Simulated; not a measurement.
S2+, configuration [Ne] 3s2 3p2. All-electron calculation, Dirac Kohn-Sham, LDA (Slater exchange, Perdew-Wang correlation), spin-unpolarised, spherical densities, point nucleus; open shells fill j = l - 1/2 first. Program: a radial shooting solver on a logarithmic mesh with Libxc functionals.

Normalised radial functions P(r) = r R(r) (large component), r in bohr:

```
   r/bohr * 1s1/2 (the largest magnitude, 2.87, reaches the edge; | marks zero)
 0.003977 |        *
 0.005701 |            *
 0.008171 |                *
  0.01171 |                      *
  0.01679 |                              *
  0.02406 |                                      *
  0.03449 |                                               *
  0.04943 |                                                     *
  0.07085 |                                                      *
   0.1016 |                                                *
   0.1444 |                                   *
    0.207 |                   *
   0.2967 |      *
   0.4252 | *
   0.6095 *
   0.8736 *
    1.252 *
    1.795 *
    2.572 *
    3.687 *
    5.285 *
```

1s1/2: eigenvalue -2423.4 eV, 0 radial nodes, <r> = 0.0971 bohr, 90 % of the charge inside 0.174 bohr.

Timing: the calculation behind this needed 0.05 s on one thread (processor not recorded).
